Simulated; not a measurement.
## Energy profile

The step: C₂H₈GaN ([CH3][CH2][GaH][NH2]) → GaNH₂ ([NH][GaH]) + C₂H₆ (CC); bonds formed: C2–H5; bonds broken: Ga1–C2, N4–H5 (atoms numbered as in the saddle structure below).

Ga1  (-1.239, -0.760, 0.904)
C2  (0.256, 0.736, 0.120)
C3  (1.523, 0.043, -0.363)
N4  (-1.995, -0.476, -0.654)
H5  (-0.856, 0.309, -0.543)
H6  (-0.877, -1.287, 2.311)
H7  (0.113, 1.701, -0.381)
H8  (0.343, 1.033, 1.178)
H9  (1.737, -0.866, 0.209)
H10  (2.408, 0.682, -0.289)
H11  (1.418, -0.261, -1.408)
H12  (-2.831, -0.854, -1.084)
(Å)

Electronic energies by CCSD(T) at an estimated basis limit (MP2 extrapolated from triple and quadruple zeta, plus CCSD(T) − MP2 in triple zeta), on PBE0-D4/def2-TZVP structures; C₂H₈GaN, closed shell; no counterpoise correction. Basis: def2-TZVPP and def2-QZVPP; cores frozen in the correlated methods. Filled d shells of the heavier atoms are correlated. The def2 sets are not built for correlating such inner shells, so the correlated values are less sure here. Extrapolation: Hartree–Fock as exp(−7.88 √X), correlation as X^−2.97.

(1) Give the profile in kcal/mol, counted from the start structure. (Judge from chemistry; the value comes from the calculation.)

The T1 diagnostic stays at or below 0.024. The start structure is not quite a true minimum (one mode of 35i cm⁻¹).

Answers

(1) The calculation gives:
| point | kcal/mol |
| --- | --- |
| start structure | 0.00 |
| saddle | 76.34 |
| end structure | 47.70 |
| separated: GaNH₂ (linked as [NH][GaH]; Ga1, N4, H6, H12; singlet) + C₂H₆ (linked as [CH3][CH3]; C2, C3, H5, H7, H8, H9, H10, H11; singlet) | 49.96 |

For scale, one of the runs: CCSD(T)/def2-TZVPP, 253 basis functions, launched by `dft run in.yaml --threads 8 --pin off --events-out ev --progress --plain --max-ram 19148MiB`. Hardware: 8 CPU threads of an Intel Xeon Platinum 8259CL, shared host. Wall time 87 s; peak host memory 5.7 GiB.
